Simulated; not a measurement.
The numbers below are computed, except where a source is named.
At2+, 83 electrons, occupied as [Xe] 4f14 5d10 6s1.75 6p3 7s0.25 (fractional occupations, a model configuration). Level of theory: scalar-relativistic Kohn-Sham, RPBE, spin-polarised, spherical densities, finite nucleus; open shells are filled with parallel spins first (spin-orbit coupling, left out, can overturn this in heavy ions); Fermi nuclear charge, rms radius 5.5391 fm (a radial shooting solver on a logarithmic mesh with Libxc functionals).

Local quantities along the radius. ELF = 1/(1 + alpha^2) is the electron localisation function; alpha = (tau - tau_W)/tau_unif compares the Pauli kinetic energy density with that of the uniform gas (summed over spins); -r V(r) is the screened charge that the Kohn-Sham potential of spin up presents (atomic units); 4 pi r^2 rho is in e/bohr; r v_xc is r times the local exchange-correlation potential of spin up (hartree bohr). tau is taken from the large components.

r (bohr)	ELF	alpha	-r V(r)	4 pi r^2 rho	r v_xc
0.0009512	1.000	0.02170	84.52	13.75	-0.1537
0.00131	0.999	0.02437	84.30	21.38	-0.1757
0.001804	0.999	0.02862	84.01	32.45	-0.2070
0.002464	0.999	0.03540	83.62	47.25	-0.2466
0.003394	0.998	0.04740	83.09	66.50	-0.2959
0.004674	0.995	0.06995	82.37	88.14	-0.3521
0.006436	0.987	0.1168	81.41	107.8	-0.4107
0.008864	0.951	0.2260	80.14	119.1	-0.4639
0.01221	0.800	0.4996	78.48	117.4	-0.5016
0.01681	0.467	1.069	76.34	108.0	-0.5206
0.02315	0.339	1.398	73.63	109.4	-0.5604
0.03163	0.543	0.9166	70.39	134.2	-0.6992
0.04355	0.738	0.5951	66.29	161.5	-0.8499
0.05998	0.614	0.7931	61.33	150.8	-0.9037
0.0826	0.350	1.363	55.49	128.0	-0.9021
0.1137	0.583	0.8466	49.00	147.4	-1.118
0.1566	0.684	0.6795	41.87	141.4	-1.241
0.2157	0.307	1.503	34.33	92.66	-1.107
0.2971	0.578	0.8537	26.95	101.7	-1.374
0.4058	0.694	0.6644	20.26	90.75	-1.487
0.5589	0.347	1.373	14.58	43.55	-1.226
0.7697	0.534	0.9345	10.30	29.69	-1.279
1.06	0.633	0.7619	7.053	19.87	-1.261
1.46	0.393	1.242	4.901	8.734	-1.073
2.01	0.557	0.8922	3.813	4.031	-1.080
2.768	0.640	0.7497	3.125	1.557	-0.9053
3.812	0.180	2.134	2.620	0.3463	-0.5681
5.208	0.077	3.452	2.471	0.07107	-0.4613
7.172	0.272	1.635	2.400	0.009894	-0.3988
9.877	0.464	1.076	2.141	0.0003188	-0.1411

On this mesh the ELF has minima near r = 0.023, 0.083, 0.22, 0.66, 1.5, 5.2 bohr, which separate the shells, and maxima near 0.044 (0.74), 0.13 (0.70), 0.35 (0.71), 0.90 (0.66), 2.4 (0.67).

Self-consistent cycle (total energy in hartree, residual of the potential): 1: -22841.74452, 2e+01; 2: -22856.47390, 8e+00; 3: -22859.49286, 1e+00; 4: -22859.29660, 5e-01; 5: -22859.31800, 3e-02; 6: -22859.32577, 6e-03; 7: -22859.32585, 1e-03; 8: -22859.32586, 8e-04; 9: -22859.32586, 9e-05; 10: -22859.32586, 5e-05; 11: -22859.32586, 2e-06; 12: -22859.32586, 1e-07; 13: -22859.32586, 4e-08; 14: -22859.32586, 2e-08.

Run time: the run behind this took 0.42 s of wall time on one thread (processor not recorded).
